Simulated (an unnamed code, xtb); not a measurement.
## Ranking isomers of CH6BFGe

7 gas-phase structures of CH6BFGe, found in a search over its isomers (lower ones may exist). Each was relaxed with GFN2-xTB; where two conformers were screened, the lower at r2SCAN-D4/def2-SVP is listed:

A. a singlet given by its coordinates
B. `C[B](F)[GeH3]`, a singlet
C. `B[CH2][GeH2][F]`, a singlet
D. `[BH3-][Ge+]([CH3])[F]`, a singlet
E. `FB[CH2][GeH3]`, a singlet
F. `C[BH][GeH2][F]`, a singlet
G. `[CH3][GeH2][BH]F`, a singlet

A (Å):

```xyz
10

C    -1.5189   -0.0389   -0.6634
B    -0.5298   -0.3915    0.5464
F     1.0818    2.3461   -0.0612
Ge    1.4174    1.1142    1.2133
H    -2.5491    0.0482   -0.3249
H    -1.5035   -0.8116   -1.4292
H    -1.2551    0.9009   -1.1446
H     0.6977   -0.3901    0.1265
H    -0.6944   -1.3866    1.1607
H    -0.4975    0.5899    1.3914
```

Close contacts (Å): C1–B2 1.60, B2–Ge4 2.55, F3–Ge4 1.80, C1–H5 1.09, C1–H6 1.09, C1–H7 1.09, B2–H8 1.30, B2–H9 1.18, B2–H10 1.30, Ge4–H8 1.99, Ge4–H10 1.99.

Q: Estimate their order in r2SCAN-D4/def2-SVP energy at these geometries, lowest first.

A: Calculated order at r2SCAN-D4/def2-SVP: E (0.0), B (7.6), G (49.9), A (107.0), C (108.9), F (115.2), D (149.6) kJ/mol. Less than 1 kcal/mol parts A and C, so the order within that pair means little.

Energies above the lowest of each column, in kJ/mol; the last columns are at PBE0-D3(BJ)/def2-SVP geometries and were run for some of them only (a dash: not run or not comparable):

```csv
structure,GFN2-xTB,HF/STO-3G,r2SCAN-D4/def2-SVP,PBE0-D3(BJ)/def2-SVP,CCSD(T)/def2-SVP + ΔMP2/def2-TZVPP
E,67.8,0.0,0.0,0.0,0.0
B,84.7,8.6,7.6,4.9,13.8
G,94.8,30.3,49.9,47.4,42.2
A,0.0,412.7,107.0,–,–
C,86.5,187.0,108.9,–,–
F,94.3,216.2,115.2,–,–
D,2.0,336.6,149.6,–,–
```

CCSD(T)/def2-SVP + ΔMP2/def2-TZVPP puts E lowest of those it was run on; GFN2-xTB picks A. Flexible structures stand in one conformer each, not always the lowest. Frequencies (PBE0-D3(BJ)/def2-SVP) were run for B, E, G alone. ΔMP2 is the change of the MP2 energy from the smaller to the larger basis.

Over these structures GFN2-xTB departs from r2SCAN-D4/def2-SVP by 67.5 kJ/mol on average once a common shift is removed. The r2SCAN-D4/def2-SVP energy: about 5.7 s on a shared host (unnamed code).

Hardware for the timed runs behind this: 2 threads of Intel Xeon at 2.5 GHz (Skylake/Cascade Lake). The machines were shared, and the unnamed code was a development build.
